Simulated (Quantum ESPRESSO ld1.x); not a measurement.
Results of a calculation; reference values are marked as such.
All-electron atom: C3+ in [He] 2s0.5 3d0.5 (fractional occupations, a model configuration). Code: ld1.x of Quantum ESPRESSO 7.5. Model: Dirac Kohn-Sham, LDA (Slater exchange, VWN5 correlation), spin-unpolarised, spherical densities, point nucleus; open shells are shared between the two j in proportion to 2j + 1.

Normalised radial functions P(r) = r R(r) (large component), r in bohr:

r         1s1/2   3d3/2
0.0117   0.3016  0.0000
0.01453  0.3680  0.0000
0.01817  0.4504  0.0000
0.02274  0.5482  0.0000
0.02845  0.6627  0.0000
0.03559  0.7944  0.0001
0.04417  0.9367  0.0001
0.05526  1.0970  0.0002
0.06913  1.2641  0.0004
0.08649  1.4277  0.0007
0.1073   1.5681  0.0013
0.1343   1.6772  0.0025
0.168    1.7277  0.0046
0.2102   1.6992  0.0084
0.263    1.5786  0.0150
0.3264   1.3759  0.0259
0.4083   1.0959  0.0447
0.5108   0.7846  0.0752
0.6391   0.4922  0.1224
0.7931   0.2692  0.1887
0.9923   0.1181  0.2818
1.241    0.0404  0.3955
1.553    0.0101  0.5135
1.943    0.0017  0.6052
2.411    0.0002  0.6338
3.017    0.0000  0.5746
3.774    0.0000  0.4316
4.722    0.0000  0.2554
5.861    0.0000  0.1162
7.332    0.0000  0.0359
9.173    0.0000  0.0071

1s1/2: eigenvalue -336.05 eV, 0 radial nodes, <r> = 0.270 bohr, 90 % of the charge inside 0.485 bohr. 3d3/2: eigenvalue -19.017 eV, 0 radial nodes, <r> = 2.75 bohr, 90 % of the charge inside 4.15 bohr.

The run behind this took 0.79 s of wall time on one thread (processor not recorded).
